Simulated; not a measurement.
The numbers below are computed, except where a source is named.
Exchange energies: the exact (Fock) value of the Kohn-Sham orbitals and density-functional approximations, as 100 (|E| - |E exact|)/|E exact|, negative where the magnitude is too small. Species: Tb4+ [Xe] 4f7; S4+ [Ne] 3s2; Ar [Ar]; Lr3+ [Rn] 5f14; Sr [Kr] 5s2. Code: a radial shooting solver on a logarithmic mesh with Libxc functionals. Model: non-relativistic Kohn-Sham, PBE, spin-polarised, spherical densities, point nucleus. Every spin shell is full or empty, so the densities are truly spherical. Functionals are evaluated on that one density, not self-consistently.

\begin{tabular}{lrrrrr}
functional & Tb4+ & S4+ & Ar & Lr3+ & Sr \\ \hline
exact (hartree) & -241.386 & -23.4997 & -30.1460 & -519.344 & -101.876 \\
LDA & -4.21 & -8.19 & -7.61 & -3.36 & -5.43 \\
B88 & +0.13 & +0.04 & -0.02 & +0.08 & +0.06 \\
PBE & -0.30 & -0.50 & -0.55 & -0.31 & -0.41 \\
PW86 & -0.22 & +0.60 & +0.43 & -0.45 & +0.01 \\
WC & -0.65 & -1.62 & -1.51 & -0.53 & -0.95 \\
AM05 & -3.95 & -7.11 & -6.72 & -3.20 & -5.01 \\
APBE & +0.35 & +0.67 & +0.55 & +0.22 & +0.41 \\
SCAN & +0.16 & +0.24 & +0.31 & +0.01 & +0.23 \\
MS2 & -0.57 & +0.15 & +0.04 & -0.66 & -0.46 \\
\end{tabular}

Time and hardware: 5 timed runs behind this took 0.1 to 0.32 s of wall time each (median 0.17 s), on one thread (processor not recorded).
